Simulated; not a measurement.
All-electron atom: Nd V in [Kr] 4d10 4f2 5s1.5 5p6 5f0.5 (fractional occupations, a model configuration). Method: scalar-relativistic Kohn-Sham, PBE, spin-polarised, spherical densities, finite nucleus; open shells are filled with parallel spins first (spin-orbit coupling, left out, can overturn this in heavy ions); Fermi nuclear charge, rms radius 4.9123 fm; computed with a radial shooting solver on a logarithmic mesh with Libxc functionals.

X-ray form factor f0, the Fourier transform of the density (f0(0) = 56):

sin(theta)/lambda (1/angstrom),f0 (electrons)
0.05,55.301
0.1,53.427
0.15,50.820
0.2,47.851
0.25,44.788
0.3,41.828
0.4,36.624
0.5,32.420
0.6,28.935
0.8,23.412
1,19.559
1.25,16.480
1.5,14.274
2,10.462

Time and hardware: the calculation behind this took 0.33 s of wall time on one thread (processor not recorded).
